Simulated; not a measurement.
```yaml
crystal:
  periodic: [false, false, false]
  atoms:
    - {symbol: N, position_ang: [-1.436109, 0.970103, 0.657524]}
    - {symbol: Si, position_ang: [0.025284, 0.519871, -0.042923]}
    - {symbol: F, position_ang: [0.646232, 1.880342, -0.592589]}
    - {symbol: C, position_ang: [0.590212, -1.023831, -0.816695]}
    - {symbol: N, position_ang: [0.931831, -0.695989, 0.631030]}
    - {symbol: H, position_ang: [-2.000952, 0.322951, 1.178193]}
    - {symbol: H, position_ang: [-1.913450, 1.819467, 0.412173]}
    - {symbol: H, position_ang: [0.005984, -1.934146, -0.943106]}
    - {symbol: Xx, position_ang: [1.420116, -0.967511, -1.523582]}
    - {symbol: H, position_ang: [1.814050, -0.942359, 1.042975]}
basis:
  gaussian: {orbitals: pcseg-2}
hamiltonian: {xc: {name: BHLYP}, dispersion: d4}
output: {forces: true}
```

```sh
$ dft run in.yaml --threads 4 --pin off --events-out ev --progress --plain --max-ram 10444MiB
```

Shortened log:

```
Error: YAML parse error: error: line 12 column 16: `Xx` is not an element symbol (H … Og, case-exact)
10 |     - {symbol: H, position_ang: [-1.913450, 1.819467, 0.412173]}
11 |     - {symbol: H, position_ang: [0.005984, -1.934146, -0.943106]}
12 |     - {symbol: Xx, position_ang: [1.420116, -0.967511, -1.523582]}
13 |     - {symbol: H, position_ang: [1.814050, -0.942359, 1.042975]}
14 | basis:
```

(1) What is wrong with this run?

## Answers

(1) An element symbol is wrong. The program refused the input.
